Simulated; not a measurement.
A set of 12 reactions (ligand exchange), with CCSD(T)/CBS values in kJ/mol:

```json
{"reaction": "`[Cl][Ga-]1([Cl])[O]C=CC=[O+]1` + CH₃SH → `C[S][Ga]([Cl])[Cl]` + `O=C/C=C\\O`", "ΔE": "71.3"}
{"reaction": "`O=CNC(F)[SiH3]` + `C[AsH]C` → `C[As](C)[SiH3]` + `O=CNCF`", "ΔE": "-54.1"}
{"reaction": "`F[SiH]([SiH3])Cl` + H–F → `F[SiH](F)Cl` + SiH₄", "ΔE": "-158.0"}
{"reaction": "`OB(F)[SiH2][SiH3]` + `N=C(O)F` → `O/C(F)=N/[SiH3]` + `OB(F)[SiH3]`", "ΔE": "-39.7"}
{"reaction": "`CSC[CH2][AlH2]` + `CC(C)N` → `CC(C)[NH][AlH2]` + `CCSC`", "ΔE": "-67.4"}
{"reaction": "`CCOB(Cl)Cl` + `O[SiH3]` → `[SiH3]OB(Cl)Cl` + `CCO`", "ΔE": "6.3"}
{"reaction": "`BCOC#N` + `CBNC` → `BN(C)BC` + `COC#N`", "ΔE": "-100.1"}
{"reaction": "`O=C[Te][SiH3]` + `[CH3][In]([OH])[F]` → `[CH3][In]([F])[O][SiH3]` + `O=C[TeH]`", "ΔE": "-45.7"}
{"reaction": "`N=[C]([AlH2])[SiH3]` + `[OH][In]([Cl])[Cl]` → `[SiH3][O][In]([Cl])[Cl]` + `N=[CH][AlH2]`", "ΔE": "-110.0"}
{"reaction": "`[NH2][Al]([NH2])[O][SiH3]` + `O=C[SiH](O)Cl` → `O=C[SiH](Cl)O[SiH3]` + `[NH2][Al]([NH2])[OH]`", "ΔE": "9.5"}
{"reaction": "`C[BH][GeH2][SiH3]` + `C#CO` → `C#C[O][GeH2][SiH3]` + `BC`", "ΔE": "-34.4"}
{"reaction": "`C[N](C)[AlH][NH2]` + HBr → `[NH2][AlH][Br]` + `CNC`", "ΔE": "-86.1"}
```

Program: an electronic-structure code. Geometries: PBE0-D4/def2-TZVP. ΔE: electronic, gas phase. CCSD(T)/CBS adds triple-zeta CCSD(T) − MP2 to the extrapolated MP2 energy (def2 sets, frozen cores). This one scheme is used for every species. Double bonds are as drawn, so ΔE can hold a change between cis and trans. Functionals use def2-TZVPP. B3LYP here is the variant with VWN-RPA as its local correlation; programs differ in this. Elements past krypton have def2 core potentials. For As, Br, Ga, Ge, In, Te outer-core shells are correlated without core-valence functions, which leaves a few kJ/mol of doubt a bond. Scalar relativity is left out up to krypton. One conformer a species, not always the lowest. Close contacts that the SMILES don't draw, and that count in the energies: Al···S 2.49 Å in `CSC[CH2][AlH2]`.

(1) Give the mean, mean absolute and largest difference (level minus CCSD(T)/CBS, kJ/mol) for: r2SCAN-D4, ωB97X-V, ωB97M-V, B2PLYP, PBE, B3LYP, MP2/def2-TZVPP, SCS-MP2/def2-TZVPP, CCSD/def2-TZVPP, CCSD(T)/def2-TZVPP, HF/def2-QZVPP, HF/CBS(def2), MP2/CBS(def2), CCSD/CBS(def2). (An estimate is asked.)

The largest T1 diagnostic in the set is 0.018, for `O=C/C=C\O` (customary mark 0.02).

CCSD(T)/CBS is a level of theory with its own doubt, and the functionals carry their triple-zeta basis error, so these figures describe this set and don't rank the functionals.

Answers

(1) Computed: 
```
             level   mean  mean absolute  largest
         r2SCAN-D4    2.0            3.1      8.4
           ωB97X-V    0.7            3.1     -7.7
           ωB97M-V   -0.2            3.2     -7.5
            B2PLYP   -2.4            4.2    -10.3
               PBE    6.8           11.7    -27.8
             B3LYP   -1.8            5.6    -11.7
    MP2/def2-TZVPP   -2.5            3.9     -8.8
SCS-MP2/def2-TZVPP   -4.2            6.6    -14.3
   CCSD/def2-TZVPP   -1.3            4.6     14.4
CCSD(T)/def2-TZVPP    0.0            2.8      9.9
     HF/def2-QZVPP  -11.3           20.0     37.4
      HF/CBS(def2)  -11.4           20.1     37.5
     MP2/CBS(def2)   -2.5            3.7     -8.9
    CCSD/CBS(def2)   -1.3            2.5     -5.3
```

Wall times of runs on species here (2 to 15 atoms): PBE0-D4/def2-TZVPP single point (48 runs), 0.15 to 39 s each on 2 to 4 threads, plus one NVIDIA H100 GPU for one of the runs; wB97X-V/def2-TZVPP single point (48 runs), 0.4 to 55 s each on 2 to 4 threads, plus one NVIDIA H100 GPU for one of the runs; wB97M-V/def2-TZVPP single point (48 runs), 0.55 to 67 s each on 2 to 4 threads, plus one NVIDIA H100 GPU for one of the runs; CCSD(T)/def2-QZVPP single point (7 runs), 0.75 to 37 s each on 2 to 4 threads, plus one NVIDIA H100 GPU for 2 of the runs; PBE0-D4/def2-TZVP relaxation (48 runs), 0.76 s to 2.5 min each on 2 to 4 threads, plus one NVIDIA H100 GPU for 3 of the runs; PBE0-D4/def2-TZVP vibrational analysis (41 runs), 1.2 s to 4.3 min each on 2 to 4 threads, plus one NVIDIA H100 GPU for 2 of the runs. They ran on various AMD EPYC, Arm Neoverse and Intel Xeon processors (where recorded). Some hosts and some GPUs were shared, and the program was a development build.
